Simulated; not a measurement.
Reaction (redistribution): `CCBBO` + `F[CH]([SiH3])[GeH3]` → `OBC(F)[SiH3]` + `CC[BH][GeH3]`

Calculated with an electronic-structure code (gas phase, PBE0-D4/def2-TZVP geometries, no zero-point term in ΔE). CBS: MP2 limit from def2 TZ/QZ plus the TZ coupled-cluster correction, frozen cores. DFT in def2-TZVPP. For Ge outer-core shells are correlated without core-valence functions, which leaves a few kJ/mol of doubt a bond. Scalar relativity is left out up to krypton. One conformer a species, not always the lowest.

```csv
level,ΔE (kcal/mol),difference from CCSD(T)/CBS
PBE-D4,-13.1,0.3
r2SCAN-D4,-13.8,-0.4
ωB97M-V,-13.9,-0.5
PBE0,-13.6,-0.2
SCS-MP2/def2-TZVPP,-13.1,0.3
CCSD(T)/def2-TZVPP,-13.5,-0.1
HF/def2-QZVPP,-13.4,0.0
MP2/def2-QZVPP,-13.6,-0.2
SCS-MP2/def2-QZVPP,-12.9,0.5
HF/CBS(def2),-13.4,0.0
CCSD(T)/CBS,-13.4,0
```

Largest T1 diagnostic among the species: 0.013.

CCSD(T)/CBS has its own doubt, a few kJ/mol and more with outer-core shells, so smaller differences from it don't rank the levels.

Wall-clock times of runs on species here (11 to 13 atoms): PBE-D4/def2-TZVPP single point (4 runs), 2.1 to 3.4 s each; CCSD(T)/def2-TZVPP single point (4 runs), 2.3 to 4.3 min each. They ran on 4 threads of Arm Neoverse V1 or Arm Neoverse V2. The hosts were shared, and the program was a development build.
